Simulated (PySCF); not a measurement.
(3Z)-hexa-1,3-dien-5-yne (C₆H₆), SMILES C#C/C=C\C=C. Atoms are numbered in the order given.

```xyz
12

C     -0.8625     2.5716     0.0000
C      0.0081     1.7228     0.0000
C      1.0501     0.7559     0.0000
C      0.8645    -0.5885     0.0000
C     -0.4237    -1.2553     0.0000
C     -0.5727    -2.5916     0.0000
H     -1.6332     3.3187     0.0000
H      2.0733     1.1465     0.0000
H      1.7537    -1.2274     0.0000
H     -1.3082    -0.6094     0.0000
H      0.2933    -3.2613     0.0000
H     -1.5613    -3.0566     0.0000
```

Geometry optimised at B3LYP-D3(BJ)/def2-SVP. The values are those of a single conformer.

These are PySCF with PBE/def2-TZVP values and carry that method's errors.

Atomic charges (e):

```
atom  meta-Löwdin  Löwdin  Mulliken    IAO
----  -----------  ------  --------  -----
C1          -0.21   -0.09     -0.13    [?]
C2          -0.03   -0.10      0.04  -0.02
C3          -0.13   -0.15     -0.27  -0.17
C4          -0.09   -0.13     -0.04    [?]
C5          -0.10   -0.18     -0.09    [?]
C6          -0.25   -0.19     -0.25    [?]
H7           0.17    0.13      0.16   0.20
H8           0.14    0.16      0.12    [?]
H9           0.12    0.15      0.10   0.15
H10          0.13    0.15      0.12   0.16
H11          0.12    0.12      0.11   0.15
H12          0.13    0.13      0.12   0.16
```

What belongs in the gaps? (An estimate is asked for; the answer gives what the named calculation found.)


- C1, IAO: -0.24
- C4, IAO: -0.12
- C5, IAO: -0.14
- C6, IAO: -0.30
- H8, IAO: 0.17

Computed Mayer and Wiberg (Löwdin basis) orders of the bonds:
```csv
bond,Mayer,Wiberg
C1–C2,2.58,2.86
C2–C3,1.33,1.38
C3–C4,1.70,1.84
C4–C5,1.13,1.34
C5–C6,1.80,2.07
C1–H7,1.00,0.92
C3–H8,0.96,0.80
C4–H9,0.94,0.81
C5–H10,0.94,0.81
C6–H11,0.95,0.89
C6–H12,0.95,0.89
```
